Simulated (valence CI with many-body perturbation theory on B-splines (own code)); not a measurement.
## E1 transitions of Ds¹⁰⁵⁺

Level of theory: valence CI with perturbative core correlation (CI+MBPT): three valence electrons over a frozen Dirac-Fock core [He], a basis of 11 s, 11 p, 9 d, 7 f, 5 g, 2 h, 1 i functions for each j, with the one-electron correlation potential Σ1 (screened to all orders), the two-electron term Σ2, the three-electron term Σ3, Breit, model QED; selected single and double excitations, second order for the rest (own B-spline code, finite nucleus).

The last digits are not significant, and no measured levels were compared; by estimate large intervals hold to a few tenths of a per cent, small ones and those within an open d or f shell to about a per cent.

Lines 1 to 50 of 277 in falling wavelength, among levels below 339000 × 10³ cm⁻¹, chosen from the strongest by gf and those to the six lowest levels. Wavelengths and rates use the calculated energies. Electric multipoles are in the length gauge, E1 and E2 with the static RPA response of the core. Weak lines are less certain than strong ones. Lines between different terms over intervals too small for the method are left out, as are lines whose strength nearly cancels. The highest levels of a list are the least certain.

Levels are named by their leading jj configuration (3d3/2^4 stands for four electrons in 3d with j = 3/2), which in mixed levels can hold well under half, so a name can repeat and another be missing. Letters in brackets count levels of one name in rising energy.

```
λ vac (nm)                       Upper                       Lower   A (s⁻¹)  S (a.u.)
     9.347       (2p1/2^2 4f7/2) J=7/2       (2p1/2^2 4d5/2) J=5/2  2.32e+10  7.49e-02
     9.232  (2s 2p1/2 4f7/2) J=7/2 [b]  (2s 2p1/2 4d5/2) J=5/2 [b]  2.19e+10  6.81e-02
     9.087  (2s 2p1/2 4f7/2) J=7/2 [a]  (2s 2p1/2 4d5/2) J=5/2 [a]  2.50e+10  7.41e-02
     8.957      (2s 2p1/2 4f7/2) J=9/2      (2s 2p1/2 4d5/2) J=7/2  2.63e+10  9.34e-02
     8.831          (2s^2 4f7/2) J=7/2          (2s^2 4d5/2) J=5/2  2.66e+10  7.24e-02
     4.402      (2s 2p1/2 4f5/2) J=3/2      (2s 2p1/2 4d3/2) J=1/2  1.53e+11  2.57e-02
     4.375  (2s 2p1/2 4f5/2) J=5/2 [b]  (2s 2p1/2 4d3/2) J=3/2 [b]  1.70e+11  4.22e-02
     4.364       (2p1/2^2 4f5/2) J=5/2       (2p1/2^2 4d3/2) J=3/2  2.11e+11  5.20e-02
     4.319  (2s 2p1/2 4f5/2) J=5/2 [a]  (2s 2p1/2 4d3/2) J=3/2 [a]  2.12e+11  5.05e-02
     4.302          (2s^2 4f5/2) J=5/2          (2s^2 4d3/2) J=3/2  2.14e+11  5.05e-02
     4.296      (2s 2p1/2 4f5/2) J=7/2      (2s 2p1/2 4d3/2) J=5/2  2.22e+11  6.96e-02
     4.115      (2s 2p1/2 4d5/2) J=7/2      (2s 2p1/2 4p3/2) J=5/2  4.22e+11  1.16e-01
     4.113       (2p1/2^2 4d5/2) J=5/2       (2p1/2^2 4p3/2) J=3/2  4.25e+11  8.76e-02
     4.075  (2s 2p1/2 4d5/2) J=5/2 [a]  (2s 2p1/2 4p3/2) J=3/2 [a]  4.29e+11  8.60e-02
     4.066  (2s 2p1/2 4d5/2) J=5/2 [b]  (2s 2p1/2 4p3/2) J=3/2 [b]  3.66e+11  7.28e-02
     4.048      (2s 2p1/2 4d5/2) J=3/2      (2s 2p1/2 4p3/2) J=1/2  3.25e+11  4.26e-02
     4.043          (2s^2 4d5/2) J=5/2          (2s^2 4p3/2) J=3/2  4.08e+11  7.99e-02
     3.377      (2s 2p1/2 2p3/2) J=5/2          (2s^2 2p3/2) J=3/2  1.00e+10  1.15e-03
     2.421          (2s 2p1/2^2) J=1/2          (2s^2 2p1/2) J=1/2  5.20e+10  7.28e-04
     2.408       (2p1/2^2 2p3/2) J=3/2  (2s 2p1/2 2p3/2) J=3/2 [b]  3.10e+10  8.54e-04
     2.408  (2s 2p1/2 2p3/2) J=3/2 [b]          (2s^2 2p3/2) J=3/2  1.95e+10  5.37e-04
     2.381      (2s 2p1/2 2p3/2) J=1/2          (2s^2 2p3/2) J=3/2  2.83e+10  3.78e-04
     1.871       (2p1/2^2 2p3/2) J=3/2      (2s 2p1/2 2p3/2) J=5/2  1.41e+11  1.82e-03
     1.776       (2p1/2^2 2p3/2) J=3/2  (2s 2p1/2 2p3/2) J=3/2 [a]  3.21e+10  3.55e-04
     1.730       (2p1/2^2 3d5/2) J=5/2       (2p1/2^2 3p3/2) J=3/2  1.25e+12  1.92e-02
     1.721  (2s 2p1/2 3d5/2) J=5/2 [a]  (2s 2p1/2 3p3/2) J=3/2 [a]  1.30e+12  1.96e-02
     1.721      (2s 2p1/2 3d5/2) J=7/2      (2s 2p1/2 3p3/2) J=5/2  1.30e+12  2.62e-02
     1.712  (2s 2p1/2 3d5/2) J=5/2 [b]  (2s 2p1/2 3p3/2) J=3/2 [b]  1.13e+12  1.68e-02
     1.705      (2s 2p1/2 3d5/2) J=3/2      (2s 2p1/2 3p3/2) J=1/2  1.09e+12  1.06e-02
     1.696          (2s^2 3d5/2) J=5/2          (2s^2 3p3/2) J=3/2  1.40e+12  2.02e-02
    0.9693  (2s 2p1/2 4d3/2) J=3/2 [b]  (2s 2p1/2 4p1/2) J=1/2 [b]  1.34e+13  2.41e-02
    0.9668      (2s 2p1/2 4d3/2) J=1/2  (2s 2p1/2 4p1/2) J=1/2 [b]  2.03e+13  1.81e-02
    0.9564          (2s^2 4d3/2) J=3/2          (2s^2 4p1/2) J=1/2  2.48e+13  4.28e-02
    0.9561       (2p1/2^2 4d3/2) J=3/2       (2p1/2^2 4p1/2) J=1/2  2.50e+13  4.31e-02
    0.9539  (2s 2p1/2 4d3/2) J=3/2 [a]  (2s 2p1/2 4p1/2) J=1/2 [a]  2.43e+13  4.17e-02
    0.9534      (2s 2p1/2 4d3/2) J=5/2      (2s 2p1/2 4p1/2) J=3/2  2.50e+13  6.41e-02
    0.9497  (2s 2p1/2 4p3/2) J=3/2 [b]     (2s 2p1/2 4s) J=1/2 [b]  1.59e+13  2.68e-02
    0.9487      (2s 2p1/2 4p3/2) J=1/2     (2s 2p1/2 4s) J=1/2 [b]  2.43e+13  2.05e-02
    0.9479  (2s 2p1/2 4d3/2) J=3/2 [b]      (2s 2p1/2 4p1/2) J=3/2  1.13e+13  1.90e-02
    0.9434       (2p1/2^2 4p3/2) J=3/2          (2p1/2^2 4s) J=1/2  2.89e+13  4.79e-02
    0.9403  (2s 2p1/2 4p3/2) J=3/2 [a]     (2s 2p1/2 4s) J=1/2 [a]  2.86e+13  4.69e-02
    0.9394          (2s^2 4p3/2) J=3/2             (2s^2 4s) J=1/2  2.94e+13  4.81e-02
    0.9383      (2s 2p1/2 4p3/2) J=5/2         (2s 2p1/2 4s) J=3/2  2.84e+13  6.96e-02
    0.9366  (2s 2p1/2 4p3/2) J=3/2 [b]         (2s 2p1/2 4s) J=3/2  1.30e+13  2.11e-02
    0.4042  (2s 2p1/2 3d3/2) J=3/2 [b]  (2s 2p1/2 3p1/2) J=1/2 [b]  4.42e+13  5.77e-03
    0.4033      (2s 2p1/2 3d3/2) J=1/2  (2s 2p1/2 3p1/2) J=1/2 [b]  6.04e+13  3.91e-03
    0.3943  (2s 2p1/2 3p3/2) J=3/2 [b]     (2s 2p1/2 3s) J=1/2 [b]  5.93e+13  7.17e-03
    0.3942          (2s^2 3d3/2) J=3/2          (2s^2 3p1/2) J=1/2  7.87e+13  9.52e-03
    0.3940       (2p1/2^2 3d3/2) J=3/2       (2p1/2^2 3p1/2) J=1/2  8.33e+13  1.01e-02
    0.3936      (2s 2p1/2 3p3/2) J=1/2     (2s 2p1/2 3s) J=1/2 [b]  8.75e+13  5.27e-03
```

The run behind this took 1.7 min of wall time on one thread of Intel Xeon Platinum 8488C (Sapphire Rapids). The host was shared with other jobs.
